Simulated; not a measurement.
Isolated molecules relaxed with PBE0-D4/def2-TZVP; ΔE leaves out vibrations. CCSD(T)/CBS is the MP2 limit (def2-TZVPP, def2-QZVPP) plus CCSD(T) − MP2 in def2-TZVPP, frozen cores. This one scheme is used for every species. Functionals use def2-TZVPP. For Se outer-core shells are correlated without core-valence functions, which leaves a few kJ/mol of doubt a bond. Scalar relativity is left out up to krypton. One conformer a species, not always the lowest.

Consider the formal exchange of groups at the Se–Si bond: `C[Se][SiH3]` + `CC=N` → `C[Se]CC=N` + SiH₄.

`C[Se][SiH3]`:

```xyz
9

C     1.485   -0.368    0.479
Se    0.110   -1.330   -0.530
Si   -1.446    0.318   -0.484
H     1.783    0.533   -0.053
H     2.336   -1.043    0.558
H     1.121   -0.123    1.475
H    -2.626   -0.198   -1.220
H    -0.937    1.553   -1.138
H    -1.825    0.658    0.913
```

`CC=N`:

Cartesian coordinates in Å:
```
C -0.294 0.251 0.723
C 0.346 -0.544 -0.367
N 0.489 -0.222 -1.580
H 0.420 0.426 1.534
H -0.659 1.213 0.358
H -1.131 -0.306 1.157
H 0.735 -1.523 -0.070
H 0.095 0.705 -1.755
```

`C[Se]CC=N`:

Cartesian coordinates in Å:
```
C 0.951 -1.277 -1.024
Se -0.218 0.183 -1.553
C -1.166 0.349 0.133
C -0.395 0.995 1.253
N 0.717 1.581 1.202
H 0.361 -2.162 -0.791
H 1.597 -1.486 -1.876
H 1.560 -0.986 -0.170
H -2.064 0.939 -0.077
H -1.514 -0.641 0.440
H -0.896 0.939 2.227
H 1.067 1.567 0.236
```

SiH₄:

Z-matrix (Å, degrees):
```
Si
H 1 1.485
H 1 1.485 2 109.5
H 1 1.485 2 109.5 3 -120.0
H 1 1.485 2 109.5 3 120.0
```

CCSD(T)/CBS gives +93.6 kJ/mol.

Problem. Another level gave +97.6 kJ/mol. Which?
A. ωB97X-V/def2-TZVPP
B. MP2/def2-TZVPP
C. HF/def2-TZVPP
D. r2SCAN-D4/def2-TZVPP

Solution. D. r2SCAN-D4 97.6, MP2/def2-TZVPP 87.9, HF/def2-TZVPP 106.6, ωB97X-V 92.9 kJ/mol.

Largest T1 diagnostic among the species: 0.012.

The D4 term adds −5.6 kJ/mol with B3LYP and −3.2 kJ/mol with PBE0; it sums over pairs of atoms, weighted by their polarisabilities, and B3LYP, whose exchange is more repulsive, gets the larger term. From PBE to PBE0 (25 % exact exchange), in def2-TZVPP and without D4, ΔE moves by +3.2 kJ/mol.

B3LYP here is the variant with VWN-RPA as its local correlation; programs differ in this.

CCSD(T)/CBS has its own doubt, a few kJ/mol and more with outer-core shells, so smaller differences from it don't rank the levels.

Wall times of runs on species here (5 to 12 atoms): PBE0-D4/def2-TZVPP single point (4 runs), 0.45 to 7 s each on 2 to 4 threads; r2SCAN-D4/def2-TZVPP single point (4 runs), 1.2 to 11 s each on 2 to 4 threads; CCSD(T)/def2-QZVPP single point, 12 s on 2 threads; PBE0-D4/def2-TZVP vibrational analysis (3 runs), 9 s to 4 min each on 2 threads; MP2/def2-QZVPP single point (3 runs), 6.5 to 42 s each on 2 to 4 threads; CCSD(T)/def2-TZVPP single point (4 runs), 1 s to 5.1 min each on 2 to 4 threads. The processor was Arm Neoverse V2 (where recorded). Some hosts were shared with other jobs. The program was a development build.
